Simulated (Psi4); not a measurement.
C₄H₁₀O, charge +1, doublet, geometry from GFN2-xTB (a state made from the parent by changing its charge; the spin is typed, not shown lowest). Base run: B3LYP/6-31G* (Psi4).

The Psi4 input:
```
memory 2 GB

molecule {
1 2
  C    -0.13363712   -1.41754127   -0.60526371
  C    -0.06511180   -0.06443955    0.04586154
  C    -0.37259502    1.10974039   -0.96077782
  C     1.40168588    0.33293502    0.46677163
  O    -0.86078172    0.11297310    1.13132801
  H     0.52990098   -1.47886882   -1.46333734
  H     0.14109790   -2.20764778    0.09730148
  H    -1.14863080   -1.64298624   -0.94038737
  H    -0.32347489    2.07647378   -0.46697599
  H     0.31594196    1.08007608   -1.79774213
  H    -1.39924527    0.94557658   -1.29209326
  H     2.05964109    0.31665984   -0.39479814
  H     1.70328719   -0.41275618    1.20413973
  H     1.42560446    1.31070200    0.94029682
  H    -1.39992054   -0.65518153    1.38342231
}

set basis 6-31g*
set reference uks

energy('b3lyp')
print_variables()
```

Variants of this job, named by their change:

```tsv
change	basis functions	E (Eh)
base	95	-233.32160
basis = cc-pVDZ-DK; relativity = spin-free X2C (with scf_type pk)	120	-233.44334
basis = cc-pVDZ-DK; relativity = none (with scf_type pk)	120	-233.32511
```

Total energies compare only within one method and basis.

Open shells are given as the SCF converged; they aren't shown to be the lowest states, and a large step between rows can be another state.

Basis sets contracted for a relativistic Hamiltonian are a mismatch without it, so the rows without relativity aren't non-relativistic limits. No row has spin-orbit coupling; sets with core potentials leave out the core electrons.
